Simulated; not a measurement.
Species: adamantane-like cage (HSi)3(cyclopentylSi)O6 (charge 0, multiplicity 1).

Method: B3LYP-D3(BJ)/def2-SVP run with an electronic-structure code. No frequencies were computed at this level.

Input:
```yaml
crystal:
  periodic: [false, false, false]
  atoms:
    - { symbol: Si, position_ang: [-0.703067, -0.206681, -0.257255] }
    - { symbol: Si, position_ang: [-0.638692, -2.187562, -2.206715] }
    - { symbol: Si, position_ang: [-2.621275, -0.251854, -2.26658] }
    - { symbol: Si, position_ang: [-2.642016, -2.196724, -0.291592] }
    - { symbol: O, position_ang: [0.195001, -1.191383, -1.216658] }
    - { symbol: O, position_ang: [-1.6773, 0.636721, -1.275128] }
    - { symbol: O, position_ang: [-1.697247, -1.201151, 0.591194] }
    - { symbol: O, position_ang: [-3.496753, -1.233702, -1.297418] }
    - { symbol: O, position_ang: [-1.628401, -3.058045, -1.241314] }
    - { symbol: O, position_ang: [-1.608672, -1.224966, -3.102305] }
    - { symbol: H, position_ang: [0.219766, -3.004948, -3.003223] }
    - { symbol: H, position_ang: [-3.436086, 0.555783, -3.116543] }
    - { symbol: H, position_ang: [-3.472566, -3.026331, 0.52122] }
    - { symbol: C, position_ang: [0.353164, 0.875391, 0.829135] }
    - { symbol: C, position_ang: [1.38494, 1.696497, 0.061418] }
    - { symbol: C, position_ang: [2.381494, 2.149564, 1.136324] }
    - { symbol: C, position_ang: [2.272642, 1.112771, 2.271169] }
    - { symbol: C, position_ang: [1.229991, 0.091364, 1.800957] }
    - { symbol: H, position_ang: [-0.27892, 1.556096, 1.400967] }
    - { symbol: H, position_ang: [1.881959, 1.056288, -0.667068] }
    - { symbol: H, position_ang: [0.934388, 2.53206, -0.470112] }
    - { symbol: H, position_ang: [2.113281, 3.140093, 1.504028] }
    - { symbol: H, position_ang: [3.393468, 2.207557, 0.738017] }
    - { symbol: H, position_ang: [1.937192, 1.594206, 3.189939] }
    - { symbol: H, position_ang: [3.230005, 0.636412, 2.477495] }
    - { symbol: H, position_ang: [0.65745, -0.332447, 2.623213] }
    - { symbol: H, position_ang: [1.716352, -0.724711, 1.266835] }
basis:
  gaussian: { orbitals: def2-svp }
hamiltonian:
  xc: b3lyp
  dispersion: d3bj
relax:
  max_steps: 150
```

Output:

```
Functional definition: B3LYP
2992 factors; integrals over basis functions are off by at most 3.3e-4 eV
mean field evaluation 1: about -49136.7351 eV, gradient 1.3e2 eV
mean field evaluation 2: about -49105.3577 eV, gradient 1.8e2 eV
mean field evaluation 4: about -49166.3103 eV, gradient 3.2e0 eV
mean field evaluation 8: about -49166.3477 eV, gradient 2.3e-1 eV
mean field evaluation 16: about -49166.3478 eV, gradient 6.0e-5 eV
mean field -49166.34784097 eV, -1806.8299570081 hartree, gradient 6.0e-5 eV, S^2 0.000000; 0 other end points of the search recorded, 0 dependent functions left out
reference -49166.34822332 eV, -1806.8299710593 hartree; 73, 73 occupied and 213, 213 virtual orbitals, 2992 factors
relax step   1: F+E_penalty+E_count = -49168.26272080 eV  Δ(F+E_penalty+E_count) = +0.000e0 eV  max|allowed force component| = 1.810e0 eV/Å  Δτ_max = 0.0000 Å  (28 SCF iters, accepted)
these checks for a lower state are left out or cut short: starts, cluster_reference, orbital_swaps, neighbouring_geometries, increment
2992 factors; integrals over basis functions are off by at most 3.3e-4 eV
mean field -49166.76230049 eV, -1806.8451881145 hartree, gradient 7.9e-6 eV, S^2 0.000000; 0 other end points of the search recorded, 0 dependent functions left out
reference -49166.76268648 eV, -1806.8452022994 hartree; 73, 73 occupied and 213, 213 virtual orbitals, 2992 factors
relax step   2: F+E_penalty+E_count = -49168.65444795 eV  Δ(F+E_penalty+E_count) = -3.917e-1 eV  max|allowed force component| = 8.841e-1 eV/Å  Δτ_max = 0.0631 Å  (30 SCF iters, accepted)
these checks for a lower state are left out or cut short: starts, cluster_reference, orbital_swaps, neighbouring_geometries, increment
2992 factors; integrals over basis functions are off by at most 3.3e-4 eV
mean field -49166.89659179 eV, -1806.8501232287 hartree, gradient 8.1e-6 eV, S^2 0.000000; 0 other end points of the search recorded, 0 dependent functions left out
reference -49166.89697979 eV, -1806.8501374877 hartree; 73, 73 occupied and 213, 213 virtual orbitals, 2992 factors
relax step   3: F+E_penalty+E_count = -49168.77020564 eV  Δ(F+E_penalty+E_count) = -1.158e-1 eV  max|allowed force component| = 1.223e-1 eV/Å  Δτ_max = 0.0444 Å  (30 SCF iters, accepted)
these checks for a lower state are left out or cut short: starts, cluster_reference, orbital_swaps, neighbouring_geometries, increment
2992 factors; integrals over basis functions are off by at most 3.3e-4 eV
mean field evaluation 32: about -49166.8702 eV, gradient 1.2e0 eV
mean field -49166.89796693 eV, -1806.8501737641 hartree, gradient 7.8e-6 eV, S^2 0.000000; 0 other end points of the search recorded, 0 dependent functions left out
reference -49166.89835486 eV, -1806.8501880204 hartree; 73, 73 occupied and 213, 213 virtual orbitals, 2992 factors
relax step   4: F+E_penalty+E_count = -49168.77189161 eV  Δ(F+E_penalty+E_count) = -1.686e-3 eV  max|allowed force component| = 4.875e-2 eV/Å  Δτ_max = 0.0149 Å  (30 SCF iters, accepted)
these checks for a lower state are left out or cut short: starts, cluster_reference, orbital_swaps, neighbouring_geometries, increment
2992 factors; integrals over basis functions are off by at most 3.3e-4 eV
mean field -49166.89870206 eV, -1806.8502007798 hartree, gradient 9.9e-6 eV, S^2 0.000000; 0 other end points of the search recorded, 0 dependent functions left out
reference -49166.89909019 eV, -1806.8502150434 hartree; 73, 73 occupied and 213, 213 virtual orbitals, 2992 factors
relax step   5: F+E_penalty+E_count = -49168.77236354 eV  Δ(F+E_penalty+E_count) = -4.719e-4 eV  max|allowed force component| = 3.725e-3 eV/Å  Δτ_max = 0.0094 Å  (24 SCF iters, accepted)
2992 factors; integrals over basis functions are off by at most 3.3e-4 eV
mean field -49166.89870206 eV, -1806.8502007798 hartree, gradient 9.9e-6 eV, S^2 0.000000; 1 other end points of the search recorded, 0 dependent functions left out
reference -49166.89909019 eV, -1806.8502150434 hartree; 73, 73 occupied and 213, 213 virtual orbitals, 2992 factors
Total energy: -49168.77275168 eV, -1806.9190708329 hartree
Atom 0 at    -0.696863    -0.176444    -0.220683 Å, force     0.003725     0.002536     0.002703 eV/Å
Atom 1 at    -0.612900    -2.227925    -2.230461 Å, force     0.003171     0.001977     0.002639 eV/Å
Atom 2 at    -2.657748    -0.234087    -2.317195 Å, force     0.000819     0.000196    -0.000041 eV/Å
Atom 3 at    -2.698448    -2.234501    -0.277437 Å, force     0.000602     0.000293     0.000515 eV/Å
Atom 4 at     0.214807    -1.199199    -1.204463 Å, force    -0.001423    -0.002543    -0.001616 eV/Å
Atom 5 at    -1.694824     0.664000    -1.285268 Å, force    -0.001847    -0.001380    -0.000564 eV/Å
Atom 6 at    -1.733422    -1.203975     0.619617 Å, force    -0.002514    -0.000553    -0.001341 eV/Å
Atom 7 at    -3.555882    -1.248011    -1.328313 Å, force    -0.000051     0.000263    -0.000626 eV/Å
Atom 8 at    -1.645997    -3.109531    -1.246634 Å, force    -0.001702    -0.000720     0.000247 eV/Å
Atom 9 at    -1.607864    -1.241033    -3.151662 Å, force    -0.001037    -0.000009    -0.000805 eV/Å
Atom 10 at     0.267220    -3.072344    -3.041517 Å, force    -0.000042    -0.000257     0.000433 eV/Å
Atom 11 at    -3.487315     0.589237    -3.199918 Å, force     0.000710    -0.000073    -0.000085 eV/Å
Atom 12 at    -3.561585    -3.084519     0.545802 Å, force    -0.000354     0.000477    -0.000429 eV/Å
Atom 13 at     0.357260     0.884543     0.848026 Å, force    -0.002910    -0.000621    -0.000044 eV/Å
Atom 14 at     1.386254     1.732014     0.068931 Å, force    -0.003095    -0.001358    -0.002445 eV/Å
Atom 15 at     2.409282     2.168767     1.141970 Å, force     0.003101     0.001388     0.000750 eV/Å
Atom 16 at     2.309331     1.117806     2.283320 Å, force     0.001894    -0.000366     0.001088 eV/Å
Atom 17 at     1.251724     0.090595     1.824180 Å, force    -0.001532    -0.002733    -0.000027 eV/Å
Atom 18 at    -0.307576     1.554051     1.424380 Å, force     0.001422    -0.000843     0.000427 eV/Å
Atom 19 at     1.877087     1.099091    -0.689132 Å, force     0.001465     0.001228     0.000552 eV/Å
Atom 20 at     0.927190     2.577902    -0.463820 Å, force    -0.001832     0.000546     0.001551 eV/Å
Atom 21 at     2.154749     3.170356     1.522034 Å, force     0.000548    -0.000087    -0.000577 eV/Å
Atom 22 at     3.425003     2.239188     0.724466 Å, force    -0.000735     0.000122    -0.000441 eV/Å
Atom 23 at     1.982034     1.600484     3.217472 Å, force     0.000028    -0.000478    -0.000456 eV/Å
Atom 24 at     3.275183     0.636490     2.498696 Å, force     0.000104     0.000202    -0.000136 eV/Å
Atom 25 at     0.686633    -0.354478     2.656408 Å, force    -0.000615     0.000747    -0.001463 eV/Å
Atom 26 at     1.736765    -0.738180     1.281200 Å, force     0.002098     0.002044     0.000191 eV/Å
Dipole moment:     0.188501     0.163044     0.166940 e Å
```

Cost: very roughly 3 core-minutes.
